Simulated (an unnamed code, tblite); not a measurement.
Removing and adding an electron: cis-MnF2(acac)2 (C₁₀H₁₄F₂MnO₄). Total charge 0; quartet. Geometry: PBE-D4/def2-SVP. The unnamed code, gas phase; energy differences of separate SCF runs; the oxidised species was run as a triplet alone; the reduced species was run as a quintet alone.

```xyz
31

Mn   -0.509    0.700    0.366
F    -1.349    2.054   -0.376
F    -0.940    1.094    2.025
O    -0.011    0.107   -1.420
C     0.685    0.800   -2.241
C     0.632    0.334   -3.674
C     1.481    1.908   -1.876
C     1.688    2.287   -0.535
C     2.687    3.360   -0.184
O     1.093    1.764    0.475
H     1.356    0.859   -4.321
H     0.812   -0.759   -3.714
H    -0.394    0.502   -4.063
H     2.051    2.425   -2.659
H     3.255    3.714   -1.063
H     3.386    2.975    0.585
H     2.148    4.214    0.275
O    -2.075   -0.412    0.232
C    -2.316   -1.422    0.987
C    -3.742   -1.909    0.941
C    -1.359   -2.077    1.787
C     0.018   -1.767    1.735
C     1.021   -2.605    2.487
O     0.518   -0.804    1.055
H    -3.892   -2.838    1.519
H    -4.404   -1.114    1.342
H    -4.043   -2.071   -0.114
H    -1.681   -2.935    2.390
H     0.574   -3.517    2.922
H     1.456   -1.989    3.302
H     1.856   -2.877    1.812
```

The xTB rows come from tblite. Single mean-field runs in def2-TZVP are fitted with def2-universal-jkfit.

| level | −HOMO (eV) | vertical IE (eV) | −LUMO (eV) | vertical EA (eV) | HOMO–LUMO gap (eV) | IE − EA (eV) | remarks |
| --- | --- | --- | --- | --- | --- | --- | --- |
| GFN1-xTB | – | 13.64 | – | 6.73 | – | 6.91 | – |
| GFN2-xTB | – | 11.91 | – | 5.42 | – | 6.48 | – |
| HF/def2-TZVP | 9.58 | – | -0.17 | 3.81 | 9.75 | – | spin-contaminated (⟨S²⟩ 3.88) (quartet) |
| PBE0-D4/def2-TZVP | 7.07 | – | 3.15 | 1.97 | 3.91 | – | – |

(1) Estimate the rows for PBE-D4/def2-TZVP, revPBE-D4/def2-TZVP, r2SCAN-D4/def2-TZVP, r2SCAN0-D4/def2-TZVP.

Answers

(1) 
| level | −HOMO (eV) | vertical IE (eV) | −LUMO (eV) | vertical EA (eV) | HOMO–LUMO gap (eV) | IE − EA (eV) | remarks |
| --- | --- | --- | --- | --- | --- | --- | --- |
| PBE-D4/def2-TZVP | 5.74 | – | 3.53 | 1.21 | 2.21 | – | HOMO above zero (-1 quintet) |
| revPBE-D4/def2-TZVP | 5.67 | – | 3.45 | 1.23 | 2.22 | – | HOMO above zero (-1 quintet) |
| r2SCAN-D4/def2-TZVP | 6.11 | – | 3.69 | 1.38 | 2.42 | – | HOMO above zero (-1 quintet) |
| r2SCAN0-D4/def2-TZVP | 7.25 | – | 3.27 | 2.20 | 3.98 | – | – |

Run but left out: HF/def2-TZVP, PBE-D4/def2-TZVP, revPBE-D4/def2-TZVP, r2SCAN-D4/def2-TZVP, PBE0-D4/def2-TZVP, r2SCAN0-D4/def2-TZVP (charge +1 triplet: ⟨S²⟩ 2.71 to 4.46, where a pure state has 2.00).   A HOMO above zero means that the electron is unbound at that level or that self-interaction error raises the level; the energy of removing that electron tells which. HOMO and LUMO are the levels of the spin that leaves or enters (xTB has no such levels and no spin-polarisation term). Other spin states of the ions may lie lower, which would lower the ionisation energy or raise the affinity. Raw xTB energy differences between charge states are shifted by several eV; the methods need an empirical correction for them. Sets without diffuse functions give affinities that are too small.

Timing (inputs of 31 atoms), on 2 threads of AMD EPYC 7R13, plus one NVIDIA H100 GPU: PBE0-D4/def2-TZVP single point in the unnamed code (2 runs), 12 to 14 s each on one NVIDIA H100 GPU, with 2 threads; PBE-D4/def2-TZVP single point in the unnamed code (2 runs), 12 to 16 s each on one NVIDIA H100 GPU, with 2 threads; revPBE-D4/def2-TZVP single point in the unnamed code (2 runs), 11 to 18 s each on one NVIDIA H100 GPU, with 2 threads; r2SCAN-D4/def2-TZVP single point in the unnamed code (2 runs), 12 to 19 s each on one NVIDIA H100 GPU, with 2 threads; r2SCAN0-D4/def2-TZVP single point in the unnamed code (2 runs), 18 to 24 s each on one NVIDIA H100 GPU, with 2 threads. This isn't a like-for-like benchmark. The hosts and some GPUs were shared with other jobs. The unnamed code was a development build.
